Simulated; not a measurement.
Cost and result up the ladder for LiCp (C5H5Li) (11 atoms). The state is a singlet with charge 0. Geometry: PBE0-D4/def2-SVP.

```csv
atom,x (Å),y (Å),z (Å)
Li1,1.097,-0.938,-0.597
C2,-0.936,-0.451,-0.630
C3,-0.164,0.682,-0.992
C4,0.693,0.993,0.094
C5,0.451,0.052,1.126
C6,-0.556,-0.840,0.679
H7,-1.704,-0.925,-1.242
H8,-0.234,1.233,-1.931
H9,1.397,1.825,0.137
H10,0.938,0.033,2.103
H11,-0.981,-1.665,1.251
```

The program on 4 threads of Arm Neoverse V2 on a shared host. Times are rough, and most runs start from the orbitals of an earlier one. CAM-B3LYP-D4/def2-TZVP serves as the yardstick here, not as an exact answer. Differences are given only for rows in sets of like size (and for xTB, whose basis is part of the method), since another set adds its own error. Binding counts from free atoms at the same level (Li doublet, C triplet, H doublet; other spins of the atoms weren't run), without zero-point energy or a counterpoise term.

Correlated methods freeze 5 core orbitals; core or outer-core shells of Li are correlated, in sets that lack core-valence functions.

Correlated methods converge slowly with the basis.

```tsv
level	functions	wall time	binding energy per atom (eV)	difference from CAM-B3LYP-D4/def2-TZVP (eV)
PBE-D4/def2-SVP	104	0.95 s	4.86	–
LDA (SPW92)/def2-TZVP	199	1.1 s	5.35	0.69
PBE0-D4/def2-SVP	104	1.3 s	4.78	–
PBE-D4/def2-TZVP	199	1.6 s	4.79	0.14
revPBE-D4/def2-TZVP	199	1.6 s	4.66	0.01
BLYP-D4/def2-TZVP	199	1.8 s	4.62	-0.03
MP2/def2-TZVP	199	1.8 s	4.61	-0.04
BHLYP-D4/def2-TZVP	199	2.2 s	4.50	-0.15
PBE0-D4/def2-TZVP	199	2.2 s	4.71	0.06
CAM-B3LYP-D4/def2-TZVP	199	2.4 s	4.65	0.00
r2SCANh-D4/def2-TZVP	199	3.9 s	4.65	-0.01
r2SCAN-D4/def2-TZVP (with forces)	199	4 s	4.67	0.02
B97M-V/def2-TZVP	199	7.5 s	4.65	0.00
CCSD(T)/def2-TZVPP	244	5.6 min	4.52	-0.13
```
